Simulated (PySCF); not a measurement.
Substituent effects on chemical shifts

Parent skeleton `[CH3:1][NH:2][SiH:3]([PH2:4])[PH2:5]`; one hydrogen on atom 2 is replaced by X. Hydrogens on one atom are averaged.

Level of theory: shielding tensors at PBE0/pcSseg-1 (GIAO), geometry from GFN2-xTB, in PySCF 2.14 (fast rotation and ring inversion assumed for equivalent nuclei, isolated molecule, no relativistic terms, a single conformation).

References, each an isolated molecule treated in the same way: 13C (σ = 186.93 ppm) and 29Si (σ = 349.16 ppm) and 1H (σ = 31.72 ppm) vs TMS; 15N (σ = 267.73 ppm) against NH3; 31P (σ = 318.38 ppm) vs H3PO4.

Parent (X = H): C1 33.5, N2 17.4, Si3 -8.1, P4/P5 -281.5, H(C1) 2.80, H(Si3) 5.84, H(P4)/H(P5) 1.06 ppm. Effects are Δδ = δ(X) − δ(H), positive for deshielding.

Task: Give Δδ (ppm) for X = cBu, nPr, cPr, vinyl, iPr, CH3, C2H5, allyl.

Result: 
| X | SMILES | C1 | N2 | Si3 | P4/P5 | H(C1) | H(Si3) | H(P4)/H(P5) |
| --- | --- | --- | --- | --- | --- | --- | --- | --- |
| cBu | CN(C1CCC1)[SiH](P)P | +8.5 | +23.1 | -7.7 | +12.6 | -0.15 | +0.35 | +0.25 |
| nPr | CCCN(C)[SiH](P)P | +5.3 | +19.3 | -0.9 | +2.9 | -0.22 | +0.23 | +0.08 |
| cPr | CN(C1CC1)[SiH](P)P | +6.8 | +18.1 | -7.4 | +17.7 | -0.10 | -0.14 | +0.14 |
| vinyl | C=CN(C)[SiH](P)P | +0.7 | +61.4 | +7.0 | +1.7 | -0.02 | +0.19 | +0.18 |
| iPr | CC(C)N(C)[SiH](P)P | +6.7 | +19.8 | -15.7 | +11.0 | -0.10 | +0.14 | +0.40 |
| CH3 | CN(C)[SiH](P)P | +7.3 | +9.3 | +0.0 | -2.7 | -0.19 | +0.07 | +0.26 |
| C2H5 | CCN(C)[SiH](P)P | +4.6 | +18.0 | +2.2 | +5.8 | -0.17 | +0.00 | +0.17 |
| allyl | C=CCN(C)[SiH](P)P | +4.2 | +5.5 | +8.3 | +22.0 | -0.04 | +0.16 | +0.09 |

Task: Which position responds most, and to which substituents?

Result: N2: from +5.5 ppm with allyl to +61.4 ppm with vinyl.

Experimental scales use liquid or dissolved standards, which lie at an offset from isolated NH3 (liquid NH3: subtract about 20 ppm) and H3PO4.

Run times: 9 timed runs behind this (PBE0/pcSseg-1 NMR shielding; inputs of 14 to 24 atoms) needed 32 to 89 s of wall time each (median 55 s), on one thread of various Arm Neoverse and Intel Xeon processors. The hosts were shared with other jobs, which can slow a run.
